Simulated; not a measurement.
ZnMeEt (C₃H₈Zn), relaxed as a singlet with RKS r2SCAN-D4/def2-SVP, starting from the GFN2-xTB geometry. Force threshold 0.02 eV/Å.

Start:

```xyz
12

Zn    0.224   -0.863   -0.114
C     1.436   -2.277    0.754
H     1.149   -2.472    1.784
H     2.475   -1.961    0.761
H     1.391   -3.224    0.224
C    -0.940    0.666   -0.875
C    -0.790    1.967   -0.084
H    -1.994    0.385   -0.876
H    -0.680    0.865   -1.916
H    -1.416    2.751   -0.517
H    -1.093    1.839    0.955
H     0.239    2.323   -0.096
```

Q: Estimate the energy that the relaxation releases and the steps that it takes.

A: 20.5 kJ/mol, in 6 steps; 9.5 s on 4 threads of Arm Neoverse V1 on a shared host. No frequencies were taken in this run, so the end may be a saddle point.

Q: Does the start keep its bonding?

A: By distances, no bond broke or formed. The bond that changes most is Zn1–C6, from 2.07 to 1.95 Å (atoms count from 1).

Q: Predict the relaxed structure.

A: 
```
atom   x (Å)   y (Å)   z (Å)
 Zn1   0.258  -0.800  -0.046
  C2   1.366  -2.201   0.702
  H3   1.083  -2.434   1.743
  H4   2.433  -1.918   0.709
  H5   1.282  -3.139   0.125
  C6  -0.859   0.603  -0.804
  C7  -0.783   1.954  -0.082
  H8  -1.906   0.244  -0.821
  H9  -0.585   0.730  -1.869
 H10  -1.433   2.716  -0.549
 H11  -1.093   1.878   0.974
 H12   0.239   2.368  -0.083
```
Bond lengths: 2 × C–Zn 1.94 to 1.95 Å; 1 × C–C 1.53 Å; 8 × C–H 1.10 to 1.11 Å.
